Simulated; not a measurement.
Results of a calculation; reference values are marked as such.
The thorium ion Th5+, 85 electrons, occupied as [Hg] 6p(1/2: 2, 3/2: 3).

Level of theory: Dirac Kohn-Sham, BLYP, spin-unpolarised, spherical densities, finite nucleus; Fermi nuclear charge, rms radius 5.7848 fm (a radial shooting solver on a logarithmic mesh with Libxc functionals).

Energy parts (eV):
| part | energy |
|---|---|
| total | -721614.67 |
| kinetic | 872678.80 |
| electron-nucleus | -1847846.27 |
| Hartree | 266045.88 |
| exchange-correlation | -12493.08 |

Orbitals (lengths in bohr, moments of r in powers of bohr; <r^-3> diverges for s and p1/2; r(max) is where P^2 peaks):
\begin{tabular}{lrrrrrr}
orbital & occ. & eigenvalue (eV) & <r^2> & <r> & <r^-3> & r(max) \\ \hline
1s1/2 & 2 & -109721.1 & 0.0002787 & 0.01411 & - & 0.008453 \\
2s1/2 & 2 & -20364.78 & 0.004120 & 0.05847 & - & 0.05021 \\
2p1/2 & 2 & -19643.70 & 0.002849 & 0.04745 & - & 0.03601 \\
2p3/2 & 4 & -16210.27 & 0.004017 & 0.05741 & 32630 & 0.04469 \\
3s1/2 & 2 & -5138.374 & 0.02664 & 0.1521 & - & 0.1416 \\
3p1/2 & 2 & -4806.577 & 0.02397 & 0.1430 & - & 0.1311 \\
3p3/2 & 4 & -4020.253 & 0.03012 & 0.1610 & 8015 & 0.1484 \\
3d3/2 & 4 & -3483.416 & 0.02267 & 0.1390 & 1423 & 0.1144 \\
3d5/2 & 6 & -3322.008 & 0.02432 & 0.1443 & 1109 & 0.1190 \\
4s1/2 & 2 & -1326.585 & 0.1243 & 0.3316 & - & 0.3155 \\
4p1/2 & 2 & -1177.365 & 0.1243 & 0.3303 & - & 0.3116 \\
4p3/2 & 4 & -974.6656 & 0.1525 & 0.3664 & 2086 & 0.3455 \\
4d3/2 & 4 & -733.8310 & 0.1530 & 0.3643 & 345.3 & 0.3337 \\
4d5/2 & 6 & -696.3291 & 0.1621 & 0.3752 & 262.0 & 0.3435 \\
4f5/2 & 6 & -380.4087 & 0.1588 & 0.3676 & 63.51 & 0.2941 \\
4f7/2 & 8 & -370.8465 & 0.1634 & 0.3731 & 59.60 & 0.2984 \\
5s1/2 & 2 & -328.4610 & 0.5444 & 0.6978 & - & 0.6608 \\
5p1/2 & 2 & -271.4689 & 0.5952 & 0.7280 & - & 0.6816 \\
5p3/2 & 4 & -224.8649 & 0.7304 & 0.8068 & 478.1 & 0.7533 \\
5d3/2 & 4 & -141.0355 & 0.9410 & 0.9106 & 64.52 & 0.8207 \\
5d5/2 & 6 & -134.1450 & 0.9991 & 0.9384 & 48.39 & 0.8446 \\
6s1/2 & 2 & -90.4677 & 2.508 & 1.502 & - & 1.401 \\
6p1/2 & 2 & -73.2402 & 3.027 & 1.648 & - & 1.520 \\
6p3/2 & 3 & -64.3189 & 3.702 & 1.824 & 91.39 & 1.685 \\
\end{tabular}

The highest occupied level is 6p3/2 at -64.319 eV. The electron density at the nucleus is 5.219e+06 e/bohr^3. For comparison, the ionisation energy in NIST's Atomic Spectra Database is 69 eV (theoretical). In exact Kohn-Sham theory the highest level is minus the ionisation energy, but local and semilocal functionals leave it too shallow, through self-interaction and a potential that decays too fast; potentials with the right tail come closer. The density falls to 0.001 e/bohr^3 at r = 3.37 bohr.

Beside tabulated values, note that spin-unpolarised runs miss the spin-polarisation part of the exchange energy of open shells.

The run behind this needed 0.22 s of wall time on one thread (processor not recorded).
